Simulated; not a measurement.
Q: The mean radii <r> (bohr) of the occupied orbitals of an atom or ion are listed with their occupations. All-electron calculation, Dirac Kohn-Sham, LB94 model potential, spin-unpolarised, spherical densities, finite nucleus; Fermi nuclear charge, rms radius of each element as measured or else 0.836 A^(1/3) + 0.57 fm. Program: a radial shooting solver on a logarithmic mesh with Libxc functionals.

orbital  occ.      <r>
1s1/2       2  0.01455
2s1/2       2  0.06001
2p1/2       2  0.04880
2p3/2       4  0.05831
3s1/2       2   0.1500
3p1/2       2   0.1402
3p3/2       4   0.1553
3d3/2       3   0.1326

Name the element and its charge. Open shells, if any, fill j = l - 1/2 first.

A: Z = 88, radium, charge +67: Ra67+ in [Ar] 3d3. The 1s radius gives Z: for a bare nucleus <r> = (2 gamma + 1)/(2Z) with gamma = sqrt(1 - (Z/c)^2), 0.01439 bohr for Z = 88, and screening makes it slightly larger (0.01455 here). The occupations add up to 21, and the charge is Z minus that.

The run behind this took 0.12 s of wall time on one thread (processor not recorded).
